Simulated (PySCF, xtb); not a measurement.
Ga2(mu-F)2(F)4 (F₆Ga₂), SMILES [F][Ga]([F])[F].[F][Ga]([F])[F] (of the two monomers; the molecule is their bridged dimer), neutral, multiplicity 1.

GFN2-xTB in xtb at its own geometry gives an orbital gap of 5.22 eV and a dipole moment of 0.00 D.

The structure is a stationary point at B3LYP-D3(BJ)/def2-SVP. The isomer is the one that the SMILES or the coordinates give; other isomers of the formula were not compared.

Problem. What does B3LYP/def2-TZVP in PySCF give? (Estimate from the structure and the level; the computed values follow.)

Solution. gap 8.55 eV (levels -11.58 and -3.03 eV), dipole 0.00 D.
